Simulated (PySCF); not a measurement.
# How methods differ on the ionisation energy of Md⁸⁸⁺

Md⁸⁸⁺ [Ne] 3s2 3p1 (2P) → Md⁸⁹⁺ [Ne] 3s2 (1S), as a difference of total energies. Computed with PySCF 2.14 in an even-tempered Gaussian basis (16 s from 34 bohr⁻², ratio 2.5; 13 p from 44 bohr⁻², ratio 2.5; 4 d from 160 bohr⁻², ratio 2.7; 4 f from 250 bohr⁻², ratio 2.7), with the spin-free X2C one-electron Hamiltonian (Gaussian nucleus). Correlated levels: outer shells: 1s2 frozen; virtual orbitals above 40 to 60 times the deepest correlated orbital energy dropped. The calculations carry no spin-orbit coupling.

```
                method  ionisation energy (eV)
                   UHF                 13558.7
                   PBE                 13562.6
                  PBE0                 13562.0
                r2SCAN                 13562.2
                PBEsol                 13560.5
    MP2 (outer shells)                 13559.7
SCS-MP2 (outer shells)                 13559.6
```

Estimate what r2SCAN0 gives.

13561.7 eV, closest to PBE0 among the rows shown.

Estimate what LDA gives.

13559.1 eV, closest to UHF among the rows shown.

A first-order spin-orbit estimate (lowest level to lowest level, LS coupling) adds 975.5 eV.

Breit and QED terms and the two-electron picture change are absent.

First order in ζ underestimates the shift of j = l − 1/2 levels at high Z.

For comparison: 14800 ± 300 eV (theoretical estimate listed by NIST; NIST Atomic Spectra Database, ionization energies).
